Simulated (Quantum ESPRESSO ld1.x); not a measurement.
Np+, configuration [Rn] 5f5 7s1 (not the ground configuration). Calculated with ld1.x of Quantum ESPRESSO 7.5: Dirac Kohn-Sham, relativistic LDA (MacDonald-Vosko exchange, VWN5 correlation), spin-unpolarised, spherical densities, point nucleus; open shells are shared between the two j in proportion to 2j + 1.

Radial electron density D(r) = 4 pi r^2 rho(r):

```
   r/bohr * D(r) (the largest magnitude, 180, reaches the edge; | marks zero)
0.0006333 |   *
0.0007432 |    *
0.0008721 |     *
 0.001015 |       *
 0.001191 |        *
 0.001398 |          *
 0.001641 |             *
 0.001925 |               *
  0.00226 |                   *
 0.002652 |                      *
 0.003112 |                          *
 0.003622 |                             *
 0.004251 |                                 *
 0.004989 |                                     *
 0.005854 |                                        *
  0.00687 |                                          *
 0.008062 |                                           *
 0.009461 |                                           *
   0.0111 |                                          *
  0.01292 |                                        *
  0.01517 |                                       *
   0.0178 |                                      *
  0.02089 |                                       *
  0.02451 |                                          *
  0.02876 |                                               *
  0.03376 |                                                   *
  0.03961 |                                                      *
  0.04612 |                                                     *
  0.05412 |                                                  *
  0.06351 |                                             *
  0.07453 |                                            *
  0.08746 |                                              *
   0.1026 |                                                   *
   0.1204 |                                                     *
   0.1413 |                                                *
   0.1645 |                                       *
   0.1931 |                                 *
   0.2266 |                                 *
   0.2659 |                                     *
    0.312 |                                     *
   0.3662 |                              *
   0.4297 |                    *
   0.5043 |              *
   0.5871 |            *
   0.6889 |           *
   0.8085 |         *
   0.9488 |       *
    1.113 |    *
    1.307 |   *
    1.533 |  *
    1.799 | *
    2.095 | *
    2.458 |*
    2.885 *
    3.385 *
    3.973 *
    4.662 *
    5.471 *
     6.42 *
    7.474 *
    8.771 *
    10.29 *
```

D(r) has 4 maxima, at r = 0.00866, 0.0416, 0.116, 0.286 bohr, and minima at 0.0178, 0.0733, 0.206 bohr, inside which lie 2.07, 10.90, 30.22 electrons.

The run behind this needed 2.3 s (wall time) on one thread (processor not recorded).
